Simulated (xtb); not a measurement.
Dimethylberyllium, C₂H₆Be, quintet, at a GFN2-xTB geometry of its triplet state, strongly bent at Be, unlike the linear singlet ground state (such geometries of metal compounds can be far from the true shape) (a higher spin typed on purpose: for a closed-shell molecule this is an excited state).

Here is a job for xtb.
```
$ xtb mol.xyz --gfn 1 --chrg 0 --uhf 4 --json

# file mol.xyz
9

Be    -0.59152127     0.70896578    -0.63342377
C      1.13440018     0.00719197    -0.73541234
H      1.28983073    -0.98387002    -0.33764093
H      1.76816124     0.71259916    -0.21638952
H      1.35999967     0.01622931    -1.79335439
C     -0.94778652    -0.23317114     0.93652144
H     -1.24312704    -1.23319179     0.65224707
H     -1.78917585     0.28924441     1.37214650
H     -0.13928561    -0.28099911     1.65003172
```

Question: What is the computed total energy (GFN1-xTB in xtb)?

Answer: -7.8037 Eh

Question: What dipole moment does GFN1-xTB give?

Answer: 4.13 D

Question: Give the Mulliken partial charges in atom order at the level GFN1-xTB.

Answer: Be1 -0.15, C2 0.02, H3 0.03, H4 0.00, H5 0.03, C6 0.02, H7 0.01, H8 0.03, H9 0.02
